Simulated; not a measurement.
Species: Sr3+. Configuration: [Ar] 3d10 4s2 4p4.75 4d0.25 (fractional occupations, a model configuration). Method: Dirac Kohn-Sham, PBE, spin-unpolarised, spherical densities, finite nucleus; open shells fill j = l - 1/2 first; Fermi nuclear charge, rms radius 4.224 fm; computed with a radial shooting solver on a logarithmic mesh with Libxc functionals.

Unscreened Slater integrals over Kohn-Sham orbitals (hartree). Large and small components are both included. Empty in this configuration: 4d5/2.

F0(4d3/2,4d3/2): 0.43731
F2(4d3/2,4d3/2): 0.22386
F0(4d3/2,4p3/2): 0.49895
F2(4d3/2,4p3/2): 0.24236
G1(4d3/2,4p3/2): 0.29623
G3(4d3/2,4p3/2): 0.18080
F0(4d3/2,4p1/2): 0.50184
G1(4d3/2,4p1/2): 0.29254
F0(4d3/2,4s1/2): 0.51735
G2(4d3/2,4s1/2): 0.20327
F0(4d3/2,4d5/2): 0.43618
F2(4d3/2,4d5/2): 0.22331
G2(4d3/2,4d5/2): 0.22327
G4(4d3/2,4d5/2): 0.14660
F0(4p3/2,4p3/2): 0.60137
F2(4p3/2,4p3/2): 0.31825
F0(4p3/2,4p1/2): 0.60687
G2(4p3/2,4p1/2): 0.32073
F0(4p3/2,4s1/2): 0.63654
G1(4p3/2,4s1/2): 0.42953
F0(4p3/2,4d5/2): 0.49718
F2(4p3/2,4d5/2): 0.24089
G1(4p3/2,4d5/2): 0.29367
G3(4p3/2,4d5/2): 0.17924
F0(4p1/2,4p1/2): 0.61258
F0(4p1/2,4s1/2): 0.64332
G1(4p1/2,4s1/2): 0.43766
F0(4p1/2,4d5/2): 0.50003
G3(4p1/2,4d5/2): 0.17683
F0(4s1/2,4s1/2): 0.67997
F0(4s1/2,4d5/2): 0.51533
G2(4s1/2,4d5/2): 0.20085
F0(4d5/2,4d5/2): 0.43507
F2(4d5/2,4d5/2): 0.22278
F4(4d5/2,4d5/2): 0.14629

The calculation behind this took 0.12 s of wall time on one thread of Arm Neoverse V2. The host was shared with other jobs, which can slow a run.
